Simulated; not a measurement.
# Molecular dynamics of FH$_{2}$NOSi

Input:

```yaml
crystal:
  periodic: [false, false, false]
  atoms:
    - { symbol: "N", position_ang: [-0.388638, 0.838674, -0.345887] }
    - { symbol: Si, position_ang: [0.09557, -0.654478, -0.03043] }
    - { symbol: O, position_ang: [0.931835, -0.315694, 1.255068] }
    - { symbol: F, position_ang: [-0.113764, -2.072222, -0.694983] }
    - { symbol: H, position_ang: [0.405239, 0.805763, 0.788208] }
    - { symbol: H, position_ang: [-0.93024, 1.397946, -0.971978] }
basis:
  gaussian: { orbitals: def2-SVPD }
hamiltonian:
  xc: { name: BHLYP }
md:
  timestep: 0.5
  n_steps: 200
  ensemble: nve
  temperature: 300.0
  initial_velocities: maxwell_boltzmann
  seed: 7097
```

Command:

```bash
$ dft run input.yaml --threads 2 --pin off --max-ram 3072MiB --backend cpu --events-out ev --progress --plain --runs-dir out
```

It starts at the highest image of a converged band. Of that band: Neighbouring images differ by up to 1.6 eV, so the band resolves the path poorly. A vibrational analysis at the climbing image gives one clearly imaginary mode, 2029i cm⁻¹: a first-order saddle point.

Output, in part (one step line in 4, the closing report, with atoms numbered from 0):

```
md step     0: t =     0.00 fs  T =   300.0 K  F+E_penalty+E_count = -14154.27436890 eV  E_kin = 0.155112 eV  conserved = -14154.11925690 eV  (27 SCF iters)
md step     4: t =     2.00 fs  T =   222.0 K  F+E_penalty+E_count = -14154.23344042 eV  E_kin = 0.114799 eV  conserved = -14154.11864133 eV  (33 SCF iters)
md step     8: t =     4.00 fs  T =   166.5 K  F+E_penalty+E_count = -14154.20479938 eV  E_kin = 0.086099 eV  conserved = -14154.11870068 eV  (33 SCF iters)
md step    12: t =     6.00 fs  T =   196.3 K  F+E_penalty+E_count = -14154.21965547 eV  E_kin = 0.101473 eV  conserved = -14154.11818237 eV  (33 SCF iters)
md step    16: t =     8.00 fs  T =   519.7 K  F+E_penalty+E_count = -14154.38629426 eV  E_kin = 0.268685 eV  conserved = -14154.11760965 eV  (28 SCF iters)
md step    20: t =    10.00 fs  T =  1418.2 K  F+E_penalty+E_count = -14154.85319508 eV  E_kin = 0.733245 eV  conserved = -14154.11994990 eV  (33 SCF iters)
md step    24: t =    12.00 fs  T =  2009.1 K  F+E_penalty+E_count = -14155.15664148 eV  E_kin = 1.038769 eV  conserved = -14154.11787215 eV  (32 SCF iters)
md step    28: t =    14.00 fs  T =  3148.2 K  F+E_penalty+E_count = -14155.75937466 eV  E_kin = 1.627740 eV  conserved = -14154.13163431 eV  (32 SCF iters)
md step    32: t =    16.00 fs  T =  2130.2 K  F+E_penalty+E_count = -14155.21959677 eV  E_kin = 1.101409 eV  conserved = -14154.11818748 eV  (33 SCF iters)
md step    36: t =    18.00 fs  T =  1771.6 K  F+E_penalty+E_count = -14155.03228472 eV  E_kin = 0.916012 eV  conserved = -14154.11627268 eV  (33 SCF iters)
md step    40: t =    20.00 fs  T =  3213.8 K  F+E_penalty+E_count = -14155.78847519 eV  E_kin = 1.661660 eV  conserved = -14154.12681531 eV  (31 SCF iters)
md step    44: t =    22.00 fs  T =  2512.0 K  F+E_penalty+E_count = -14155.40975211 eV  E_kin = 1.298784 eV  conserved = -14154.11096811 eV  (31 SCF iters)
md step    48: t =    24.00 fs  T =  3789.1 K  F+E_penalty+E_count = -14156.09419687 eV  E_kin = 1.959120 eV  conserved = -14154.13507672 eV  (32 SCF iters)
md step    52: t =    26.00 fs  T =  2802.9 K  F+E_penalty+E_count = -14155.56664606 eV  E_kin = 1.449235 eV  conserved = -14154.11741080 eV  (33 SCF iters)
md step    56: t =    28.00 fs  T =  2837.8 K  F+E_penalty+E_count = -14155.58361645 eV  E_kin = 1.467251 eV  conserved = -14154.11636545 eV  (33 SCF iters)
md step    60: t =    30.00 fs  T =  4249.5 K  F+E_penalty+E_count = -14156.33186005 eV  E_kin = 2.197146 eV  conserved = -14154.13471428 eV  (32 SCF iters)
md step    64: t =    32.00 fs  T =  3611.6 K  F+E_penalty+E_count = -14155.97722790 eV  E_kin = 1.867365 eV  conserved = -14154.10986272 eV  (35 SCF iters)
md step    68: t =    34.00 fs  T =  4962.0 K  F+E_penalty+E_count = -14156.69358688 eV  E_kin = 2.565550 eV  conserved = -14154.12803712 eV  (34 SCF iters)
md step    72: t =    36.00 fs  T =  3603.8 K  F+E_penalty+E_count = -14155.97992972 eV  E_kin = 1.863333 eV  conserved = -14154.11659718 eV  (33 SCF iters)
md step    76: t =    38.00 fs  T =  3788.0 K  F+E_penalty+E_count = -14156.07787012 eV  E_kin = 1.958531 eV  conserved = -14154.11933916 eV  (33 SCF iters)
md step    80: t =    40.00 fs  T =  3877.0 K  F+E_penalty+E_count = -14156.13916446 eV  E_kin = 2.004570 eV  conserved = -14154.13459422 eV  (34 SCF iters)
md step    84: t =    42.00 fs  T =  3362.3 K  F+E_penalty+E_count = -14155.86475503 eV  E_kin = 1.738451 eV  conserved = -14154.12630360 eV  (34 SCF iters)
md step    88: t =    44.00 fs  T =  3608.3 K  F+E_penalty+E_count = -14155.98870455 eV  E_kin = 1.865616 eV  conserved = -14154.12308838 eV  (27 SCF iters)
md step    92: t =    46.00 fs  T =  2283.4 K  F+E_penalty+E_count = -14155.29687997 eV  E_kin = 1.180630 eV  conserved = -14154.11624972 eV  (34 SCF iters)
md step    96: t =    48.00 fs  T =  2797.1 K  F+E_penalty+E_count = -14155.56744696 eV  E_kin = 1.446217 eV  conserved = -14154.12122960 eV  (28 SCF iters)
md step   100: t =    50.00 fs  T =  2476.8 K  F+E_penalty+E_count = -14155.40648686 eV  E_kin = 1.280614 eV  conserved = -14154.12587239 eV  (28 SCF iters)
md step   104: t =    52.00 fs  T =  2959.1 K  F+E_penalty+E_count = -14155.66793647 eV  E_kin = 1.529988 eV  conserved = -14154.13794889 eV  (32 SCF iters)
md step   108: t =    54.00 fs  T =  1947.7 K  F+E_penalty+E_count = -14155.12643819 eV  E_kin = 1.007056 eV  conserved = -14154.11938218 eV  (32 SCF iters)
md step   112: t =    56.00 fs  T =   995.5 K  F+E_penalty+E_count = -14154.63076316 eV  E_kin = 0.514717 eV  conserved = -14154.11604633 eV  (33 SCF iters)
md step   116: t =    58.00 fs  T =  2198.8 K  F+E_penalty+E_count = -14155.26267839 eV  E_kin = 1.136851 eV  conserved = -14154.12582767 eV  (32 SCF iters)
md step   120: t =    60.00 fs  T =  1178.5 K  F+E_penalty+E_count = -14154.72674990 eV  E_kin = 0.609351 eV  conserved = -14154.11739902 eV  (32 SCF iters)
md step   124: t =    62.00 fs  T =  1718.5 K  F+E_penalty+E_count = -14155.02392679 eV  E_kin = 0.888558 eV  conserved = -14154.13536885 eV  (32 SCF iters)
md step   128: t =    64.00 fs  T =  1058.0 K  F+E_penalty+E_count = -14154.66502847 eV  E_kin = 0.547007 eV  conserved = -14154.11802164 eV  (33 SCF iters)
md step   132: t =    66.00 fs  T =  1171.6 K  F+E_penalty+E_count = -14154.72170202 eV  E_kin = 0.605774 eV  conserved = -14154.11592782 eV  (34 SCF iters)
md step   136: t =    68.00 fs  T =  3035.4 K  F+E_penalty+E_count = -14155.70048309 eV  E_kin = 1.569445 eV  conserved = -14154.13103774 eV  (32 SCF iters)
md step   140: t =    70.00 fs  T =  2613.2 K  F+E_penalty+E_count = -14155.45918673 eV  E_kin = 1.351117 eV  conserved = -14154.10806942 eV  (32 SCF iters)
md step   144: t =    72.00 fs  T =  3557.2 K  F+E_penalty+E_count = -14155.96756649 eV  E_kin = 1.839224 eV  conserved = -14154.12834218 eV  (28 SCF iters)
md step   148: t =    74.00 fs  T =  2478.6 K  F+E_penalty+E_count = -14155.39887817 eV  E_kin = 1.281513 eV  conserved = -14154.11736542 eV  (33 SCF iters)
md step   152: t =    76.00 fs  T =  2936.1 K  F+E_penalty+E_count = -14155.63595840 eV  E_kin = 1.518070 eV  conserved = -14154.11788839 eV  (33 SCF iters)
md step   156: t =    78.00 fs  T =  4195.0 K  F+E_penalty+E_count = -14156.30525788 eV  E_kin = 2.168979 eV  conserved = -14154.13627878 eV  (27 SCF iters)
md step   160: t =    80.00 fs  T =  3687.1 K  F+E_penalty+E_count = -14156.02556425 eV  E_kin = 1.906367 eV  conserved = -14154.11919709 eV  (27 SCF iters)
md step   164: t =    82.00 fs  T =  4380.1 K  F+E_penalty+E_count = -14156.38978435 eV  E_kin = 2.264687 eV  conserved = -14154.12509775 eV  (27 SCF iters)
md step   168: t =    84.00 fs  T =  3143.0 K  F+E_penalty+E_count = -14155.74137104 eV  E_kin = 1.625060 eV  conserved = -14154.11631130 eV  (33 SCF iters)
md step   172: t =    86.00 fs  T =  3709.0 K  F+E_penalty+E_count = -14156.03717528 eV  E_kin = 1.917682 eV  conserved = -14154.11949344 eV  (33 SCF iters)
md step   176: t =    88.00 fs  T =  4251.3 K  F+E_penalty+E_count = -14156.32997347 eV  E_kin = 2.198099 eV  conserved = -14154.13187466 eV  (31 SCF iters)
md step   180: t =    90.00 fs  T =  3912.4 K  F+E_penalty+E_count = -14156.14802715 eV  E_kin = 2.022884 eV  conserved = -14154.12514300 eV  (32 SCF iters)
md step   184: t =    92.00 fs  T =  3836.9 K  F+E_penalty+E_count = -14156.10714803 eV  E_kin = 1.983842 eV  conserved = -14154.12330637 eV  (29 SCF iters)
md step   188: t =    94.00 fs  T =  2556.4 K  F+E_penalty+E_count = -14155.43688145 eV  E_kin = 1.321763 eV  conserved = -14154.11511861 eV  (33 SCF iters)
md step   192: t =    96.00 fs  T =  3490.8 K  F+E_penalty+E_count = -14155.92842981 eV  E_kin = 1.804889 eV  conserved = -14154.12354046 eV  (32 SCF iters)
md step   196: t =    98.00 fs  T =  3003.2 K  F+E_penalty+E_count = -14155.67676576 eV  E_kin = 1.552793 eV  conserved = -14154.12397255 eV  (32 SCF iters)
md step   200: t =   100.00 fs  T =  3371.9 K  F+E_penalty+E_count = -14155.87876026 eV  E_kin = 1.743433 eV  conserved = -14154.13532743 eV  (29 SCF iters)
Total energy: -14155.87892100 eV, -520.2189551474 hartree
Atom 0 at    -0.436425     0.898983    -0.378134 Å, force    -1.214620    -5.305376    -1.011742 eV/Å
Atom 1 at     0.127211    -0.675899     0.038191 Å, force    -0.609835     2.341731    -0.442734 eV/Å
Atom 2 at     0.940127    -0.389123     1.246924 Å, force     1.845609    -1.105332     2.161115 eV/Å
Atom 3 at    -0.112420    -2.049230    -0.718997 Å, force    -0.499669     0.447216    -0.331758 eV/Å
Atom 4 at     0.157362     1.531915    -0.009085 Å, force     1.956934     2.642594     1.474644 eV/Å
Atom 5 at    -1.056836     1.162731    -1.056622 Å, force    -1.478419     0.979168    -1.849524 eV/Å
Dipole moment:    -0.514774     0.242536    -0.746535 e Å
```

All steps were run. The conserved energy stayed within 3.5 meV per atom of its start (net change -2.7 meV per atom), so the integration is sound. The kinetic energy rose, since the run started high on the potential surface and went downhill. A run of 0.1 ps of so small a system gives no equilibrium averages. The orbitals stay closed-shell, which can raise the energy where a bond breaks towards radicals; this wasn't checked here.

Between its relaxed ends the band would form O3–H5 and break N1–H5. These pairs go: O3–H5 1.32 → 2.42 Å, N1–H5 1.38 → 0.94 Å. In the last frame they stand as before the step (other bonds may differ from the relaxed reactants and products). Also parted: Si2–H5 1.70 → 2.21 Å. It ends as one piece, FH2NOSi. Pairs count as bonded within 1.25 times the sum of covalent radii (0.12 Å more for H–H).

Last frame:

```xyz
6
Properties=species:S:1:pos:R:3
N -0.436 0.899 -0.378
Si 0.127 -0.676 0.038
O 0.940 -0.389 1.247
F -0.112 -2.049 -0.719
H 0.157 1.532 -0.009
H -1.057 1.163 -1.057
```

Run time: 5.4 min on 2 threads of Arm Neoverse V2 (shared host), peak memory 0.2 GiB.
